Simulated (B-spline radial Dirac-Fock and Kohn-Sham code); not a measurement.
Method: relaxed Dirac-Fock hole states (ΔSCF) with Breit and QED corrections and a finite nucleus. Computed with a B-spline atomic structure program. Correlation and solid-state effects are left out.

Q: An atom or ion in its tabulated ground configuration has these computed binding energies (the last is its least bound level). Which is it?

```
level  binding energy (eV)
   1s             164886.3
2p1/2              37882.6
2p3/2              30675.7
   3s              15121.7
3p1/2              14740.1
3p3/2              12811.7
   3d              12185.1
```

A: Rf⁸⁵⁺: Z = 104 with 19 electrons, [Ar] 3d1. The hydrogen-like estimate √(E/Ry) = 110.1 for the K level lies 6.1 above Z (screening lowers it, relativity raises it); the outermost level, at 12185.1 eV, fixes the charge.

Q: An atom or ion in its tabulated ground configuration has these computed binding energies (the last is its least bound level). Which is it?

```tsv
level	binding energy (eV)
K	11111.9
L3	1226.3
M1	193.4
M3	132.5
M5	36.16
N1	14.68
N2,3	6.87
```

A: Ge: Z = 32 with 32 electrons, [Ar] 3d10 4s2 4p2. The hydrogen-like estimate √(E/Ry) = 28.6 for the K level lies 3.4 below Z; the outermost level, at 6.87 eV, fixes the charge.

Q: An atom or ion in its tabulated ground configuration has these computed binding energies (the last is its least bound level). Which is it?

```
level  binding energy (eV)
   1s              82840.8
   2s              19546.9
   2p              17968.3
```

A: Ir⁶⁸⁺: Z = 77 with 9 electrons, [He] 2s2 2p5. The hydrogen-like estimate √(E/Ry) = 78.0 for the K level lies 1.0 above Z (screening lowers it, relativity raises it); the outermost level, at 17968.3 eV, fixes the charge.

Q: An atom or ion in its tabulated ground configuration has these computed binding energies (the last is its least bound level). Which is it?

```
level  binding energy (eV)
   1s              72428.4
   2s              16421.0
2p1/2              15926.2
2p3/2              14631.2
   3s               6650.9
   3p               6273.9
```

A: Ta⁶⁰⁺: Z = 73 with 13 electrons, [Ne] 3s2 3p1. The hydrogen-like estimate √(E/Ry) = 73.0 for the K level lies 0.0 below Z (screening lowers it, relativity raises it); the outermost level, at 6273.9 eV, fixes the charge.

Q: Identify the element and charge state from the binding energies below (tabulated ground configuration; the least bound level is included).

| level | binding energy (eV) |
| --- | --- |
| 1s | 64667.6 |
| 2p3/2 | 10606.4 |
| 3s | 3821.5 |
| 3p1/2 | 3592.7 |
| 3d3/2 | 2967.2 |
| 3d5/2 | 2914.8 |
| 4d | 1334.2 |

A: Lu³³⁺: Z = 71 with 38 electrons, [Kr] 4d2. The hydrogen-like estimate √(E/Ry) = 68.9 for the K level lies 2.1 below Z (screening lowers it, relativity raises it); the outermost level, at 1334.2 eV, fixes the charge.
